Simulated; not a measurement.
Reactions of `CO[SiH](O)Br`.

Isolated molecules relaxed with PBE0-D4/def2-TZVP; ΔE leaves out vibrations. CCSD(T)/CBS is the MP2 limit (def2-TZVPP, def2-QZVPP) plus CCSD(T) − MP2 in def2-TZVPP, frozen cores. This one scheme is used for every species. def2 core potentials past Kr. For Br, Ge, Hf, Sn, Te outer-core shells are correlated without core-valence functions, which leaves a few kJ/mol of doubt a bond. Scalar relativity is left out up to krypton. One conformer a species, not always the lowest.

```tsv
reaction	CCSD(T)/CBS(def2) (eV)
`CO[SiH](O)Br` + `[CH3][Sn][OH]` → `C[O][Sn][CH3]` + `O[SiH](O)Br`	0.03
`CO[SiH](O)Br` + `[CH3][Ge][NH2]` → `CO[SiH](N)O` + `[CH3][Ge][Br]`	?
`CO[SiH](O)Br` + `COC(C)(O)F` → `CO[SiH](Br)OC` + `CC(O)(O)F`	?
`CO[SiH](O)Br` + `C=O` → `CO[SiH](O)C=O` + HBr	1.26
`CO[SiH](O)Br` + `OC(=S)[TeH]` → `COC(=S)[TeH]` + `O[SiH](O)Br`	-0.18
`CO[SiH](O)Br` + `[F][Hf]([F])([F])[SH]` → `CO[SiH](O)S` + `[F][Hf]([F])([F])[Br]`	-0.27
`CO[SiH](O)Br` + `C[NH][Hf]([OH])([Cl])[Cl]` → `CN[SiH](O)Br` + `C[O][Hf]([OH])([Cl])[Cl]`	-0.29
`CO[SiH](O)Br` + `F[Si@H]1[GeH2][C@@H]1Cl` → `CO[Si](O)(Cl)Br` + `F[SiH]1[CH2][GeH2]1`	-1.87
`CO[SiH](O)Br` + `C=NC#CC` → `C=N[SiH](O)Br` + `CC#COC`	?
`CO[SiH](O)Br` + `O[SiH2][SiH3]` → `O[SiH](O)Br` + `CO[SiH2][SiH3]`	-0.02
```

(1) Fill in the missing values. (Estimate.)

Largest T1 diagnostic: 0.017, for `C[O][Sn][CH3]`.

Results:

(1) The program gave: `CO[SiH](O)Br` + `[CH3][Ge][NH2]` → `CO[SiH](N)O` + `[CH3][Ge][Br]`: -0.22 eV; `CO[SiH](O)Br` + `COC(C)(O)F` → `CO[SiH](Br)OC` + `CC(O)(O)F`: +0.07 eV; `CO[SiH](O)Br` + `C=NC#CC` → `C=N[SiH](O)Br` + `CC#COC`: +1.14 eV.

Wall-clock times of runs on species here (2 to 13 atoms): PBE0-D4/def2-TZVPP single point (29 runs), 0.35 to 9 s each on 2 to 4 threads, plus one NVIDIA H100 GPU for 5 of the runs; PBE0-D4/def2-TZVP vibrational analysis (15 runs), 3.5 s to 6.1 min each on 2 to 4 threads, plus one NVIDIA H100 GPU for 2 of the runs. They ran on various AMD EPYC, Arm Neoverse and Intel Xeon processors (where recorded). Some hosts and some GPUs were shared, and the program was a development build.
